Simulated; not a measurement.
Reactions of `C=CC(O)F`.

Gas-phase electronic energies from the program, PBE0-D4/def2-TZVP geometries. CCSD(T)/CBS adds triple-zeta CCSD(T) − MP2 to the extrapolated MP2 energy (def2 sets, frozen cores). This one scheme is used for every species. Functionals use def2-TZVPP. For Ge outer-core shells are correlated without core-valence functions, which leaves a few kJ/mol of doubt a bond. Scalar relativity is left out up to krypton. Each species was taken in one conformer, which may not be the lowest.

```json
{"reaction": "`C=CC(O)F` + `[OH][GeH3]` → `OC(F)[O][GeH3]` + ethylene", "CCSD(T)/CBS(def2) (kJ/mol)": "-3"}
{"reaction": "`C=CC(O)F` + `[SiH3]S` → `OC(F)[SiH2]S` + ethylene", "CCSD(T)/CBS(def2) (kJ/mol)": "?"}
{"reaction": "`C=CC(O)F` + `BB` → `BBC(F)C=C` + H₂O", "CCSD(T)/CBS(def2) (kJ/mol)": "-43"}
{"reaction": "`C=CC(O)F` + H–F → `C=CC(F)F` + H₂O", "CCSD(T)/CBS(def2) (kJ/mol)": "?"}
{"reaction": "`C=CC(O)F` + `CCCO` → `C=COCCC` + `OCF`", "CCSD(T)/CBS(def2) (kJ/mol)": "25"}
{"reaction": "`C=CC(O)F` + `[NH2][GeH3]` → `C=C[NH][GeH3]` + `OCF`", "CCSD(T)/CBS(def2) (kJ/mol)": "22"}
```

Task: Fill in the missing values. (Best estimate.)

Result: The calculation gave: `C=CC(O)F` + `[SiH3]S` → `OC(F)[SiH2]S` + ethylene: +2.8 kJ/mol; `C=CC(O)F` + H–F → `C=CC(F)F` + H₂O: +6.9 kJ/mol.

Largest T1 diagnostic: 0.012, for `OC(F)[SiH2]S`.

Wall times of runs on species here (2 to 16 atoms): PBE0-D4/def2-TZVPP single point (16 runs), 0.15 to 7 s each on 2 to 4 threads, plus one NVIDIA H100 GPU for one of the runs; PBE0-D4/def2-TZVP vibrational analysis (11 runs), 0.8 s to 2.4 min each on 2 to 4 threads. They ran on various AMD EPYC, Arm Neoverse and Intel Xeon processors (where recorded). Some hosts and some GPUs were shared, so the times are rough. The program was a development build.
